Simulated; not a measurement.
Reactions of C14H14 (`c1ccc(CCc2ccccc2)cc1`).

Computed with an electronic-structure code on PBE0-D4/def2-TZVP structures; ΔE is electronic, products minus reactants. CBS: MP2 limit from def2 TZ/QZ plus the TZ coupled-cluster correction, frozen cores. This one scheme is used for every species. Functionals use def2-TZVPP. One conformer a species, not always the lowest.

```json
{"reaction": "`c1ccc(CCc2ccccc2)cc1` + NH₃ → `NCc1ccccc1` + toluene", "PBE-D4 (eV)": "0.39", "RPA@PBE/def2-TZVPP (eV)": "0.46", "B97M-V (eV)": "0.42", "CCSD/CBS(def2) (eV)": "0.44", "CCSD(T)/CBS(def2) (eV)": "0.48"}
{"reaction": "`c1ccc(CCc2ccccc2)cc1` + H–F → `Fc1ccccc1` + `CCc1ccccc1`", "PBE-D4 (eV)": "0.35", "RPA@PBE/def2-TZVPP (eV)": "0.48", "B97M-V (eV)": "0.27", "CCSD/CBS(def2) (eV)": "0.50", "CCSD(T)/CBS(def2) (eV)": "0.56"}
{"reaction": "`c1ccc(CCc2ccccc2)cc1` + H₂O → `OCc1ccccc1` + toluene", "PBE-D4 (eV)": "0.49", "RPA@PBE/def2-TZVPP (eV)": "0.55", "B97M-V (eV)": "0.47", "CCSD/CBS(def2) (eV)": "0.58", "CCSD(T)/CBS(def2) (eV)": "0.63"}
{"reaction": "`c1ccc(CCc2ccccc2)cc1` + H₂O → phenol + `CCc1ccccc1`", "PBE-D4 (eV)": "0.24", "RPA@PBE/def2-TZVPP (eV)": "0.38", "B97M-V (eV)": "0.23", "CCSD/CBS(def2) (eV)": "0.40", "CCSD(T)/CBS(def2) (eV)": "0.44"}
{"reaction": "`c1ccc(CCc2ccccc2)cc1` + `CCS` → `CCSCc1ccccc1` + toluene", "PBE-D4 (eV)": "0.00", "RPA@PBE/def2-TZVPP (eV)": "0.12", "B97M-V (eV)": "0.04", "CCSD/CBS(def2) (eV)": "0.08", "CCSD(T)/CBS(def2) (eV)": "0.07"}
{"reaction": "`c1ccc(CCc2ccccc2)cc1` + `CCS` → `CCSc1ccccc1` + `CCc1ccccc1`", "PBE-D4 (eV)": "-0.01", "RPA@PBE/def2-TZVPP (eV)": "0.15", "B97M-V (eV)": "0.04", "CCSD/CBS(def2) (eV)": "0.11", "CCSD(T)/CBS(def2) (eV)": "0.09"}
```

Largest T1 diagnostic: 0.011, for `Oc1ccccc1`.

Wall-clock times of runs on species here (2 to 28 atoms): PBE-D4/def2-TZVPP single point (13 runs), 0.2 to 13 s each on 2 to 10 threads, plus one NVIDIA H100 GPU for 8 of the runs; PBE0-D4/def2-TZVP vibrational analysis (8 runs), 0.8 s to 9 min each on 2 to 4 threads, plus one NVIDIA H100 GPU for 3 of the runs. They ran on various AMD EPYC and Intel Xeon processors (where recorded). Some hosts and some GPUs were shared, and the program was a development build.
